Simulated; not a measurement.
Ti2+, configuration [Ar] 3d2.

All-electron calculation, non-relativistic Kohn-Sham, TPSS, spin-polarised, spherical densities, point nucleus; open shells are filled with parallel spins first; meta-GGA in the generalised Kohn-Sham scheme. Program: a radial shooting solver on a logarithmic mesh with Libxc functionals.

Energy parts (eV):
| part | energy |
|---|---|
| total | -23091.885 |
| kinetic | 23071.591 |
| electron-nucleus | -54372.987 |
| Hartree | 9342.868 |
| exchange-correlation | -1133.357 |

Orbitals (lengths in bohr, moments of r in powers of bohr; <r^-3> diverges for s and p1/2):
orbital  occ.  eigenvalue (eV)      <r^4>  <r^-3>
1s down     1        -4864.488  0.0001115       -
1s up       1        -4864.472  0.0001115       -
2s up       1        -549.2916    0.02817       -
2s down     1        -548.6939    0.02805       -
2p up       3        -460.2526    0.02243   257.5
2p down     3        -459.7779    0.02230   257.9
3s up       1         -79.2049      2.257       -
3s down     1         -77.2357      2.263       -
3p up       3         -55.7283      3.306   29.31
3p down     3         -53.7116      3.356   29.23
3d up       2         -20.3254      14.72   2.184
3d down     0         -18.4344      16.58   2.121

The highest occupied level is 3d up at -20.325 eV. Virial ratio -V/T = 2.00088. The electron density at the nucleus is 7136 e/bohr^3.

Timing: the calculation behind this took 0.11 s on one thread (processor not recorded).
